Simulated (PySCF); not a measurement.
## Run times: astatine in x2c-TZVPPall-2c with one added diffuse shell each of s, p, d, f type

Measured wall times of calculations with PySCF 2.14 in x2c-TZVPPall-2c with one added diffuse shell each of s, p, d, f type (12s12p10d4f, 126 functions), with two-component X2C-1e, run from one Python driver. Hardware: 4 threads of AMD EPYC 7R43 64-Core Processor on a shared host, 12 GiB allowed. The two-electron integrals over 126 functions were computed once and kept in memory (18 CPU seconds with the set-up); the times below exclude them.

Launch command (the driver calls PySCF for each step listed in the task file):

```bash
OMP_NUM_THREADS=4 python sorun2.py TASK.json OUT
```

```
                      species                                                               step  iterations  wall time (s)
   At+ [Xe] 4f14 5d10 6s2 6p4                                           GHF, screened spin-orbit           9            7.2
   At+ [Xe] 4f14 5d10 6s2 6p4                           GMP2 (16 electrons), screened spin-orbit                        1.2
   At+ [Xe] 4f14 5d10 6s2 6p4  GCCSD(T) (16 electrons, 109 virtual spinors), screened spin-orbit                        950
At(2+) [Xe] 4f14 5d10 6s2 6p3                                           GHF, screened spin-orbit          11            9.6
At(2+) [Xe] 4f14 5d10 6s2 6p3                           GMP2 (15 electrons), screened spin-orbit                       0.38
At(2+) [Xe] 4f14 5d10 6s2 6p3  GCCSD(T) (15 electrons, 108 virtual spinors), screened spin-orbit                        830
```

Peak memory of the process: 9.8 GiB. Times on a shared host vary from run to run.
